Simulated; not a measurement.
**Calibrating PBE-D4/def2-TZVPP on Al-containing molecules**

The atomisation energy (no zero-point term) in kJ/mol of 6 Al-containing molecules: x at PBE-D4/def2-TZVPP, y at CCSD(T)/CBS estimate. Shapes, held fixed at every level: PBE0-D4/def2-TZVP. Flexible molecules stand in one conformer, not always the lowest. Programs: an electronic-structure code.

| molecule | x (kJ/mol) | y (kJ/mol) |
| --- | --- | --- |
| C2H9AlS (SMILES C[S+](C)[AlH3-]) | 4224 | 4210 |
| AlH(CH3)2(PH3) | 4523 | ? |
| C3H9AlO (SMILES CC(C)=[O+][AlH3-]) | 5163 | 5095 |
| C4H7AlO3 (SMILES [CH3][Al-]1([OH])[O]C=CC=[O+]1) | 6707 | 6521 |
| C4H12Al2F2 (SMILES C[CH2][AlH-]1[F+][AlH-]([CH2]C)[F+]1) | 7616 | 7589 |
| C7H17AlO2 (SMILES C[O][Al-]([CH3])([CH3])[O+]1CCCC1) | 10815 | 10643 |

Fit y = c + s·x to the known rows and predict y for AlH(CH3)2(PH3).


1. Means of the 5 rows: x = 6905.00, y = 6811.6.
2. Σ(Δx)² = 26055150, Σ(Δx·Δy) = 25556251, so the slope is 25556251/26055150 = 0.98085.
3. Intercept: 6811.6 − (0.98085) × 6905.00 = 38.8. The largest residual of the fit is 96.
4. AlH(CH3)2(PH3): 38.8 + 0.98085 × 4523 = 4475 kJ/mol.

CCSD(T)/CBS estimate gives 4515 kJ/mol, so the prediction is off by -40 kJ/mol, within the largest residual. Uncorrected, PBE-D4/def2-TZVPP misses AlH(CH3)2(PH3) by +8 kJ/mol, and the other rows by 93 on average. The line makes this one worse. Left out in turn, the other rows are missed by 61 kJ/mol on average. The CBS estimate extrapolates MP2 from def2-TZVPP and def2-QZVPP and adds CCSD(T) − MP2 in the triple-zeta set, cores frozen.

Run times: 18 timed runs behind this (inputs of 13 to 27 atoms) took 2.2 s to 7.2 min of wall time each (median 19 s), on 2 to 4 threads of various AMD EPYC and Arm Neoverse processors (where recorded), plus one NVIDIA H100 GPU for 9 of the runs. Some hosts and some GPUs were shared, and the program was a development build.
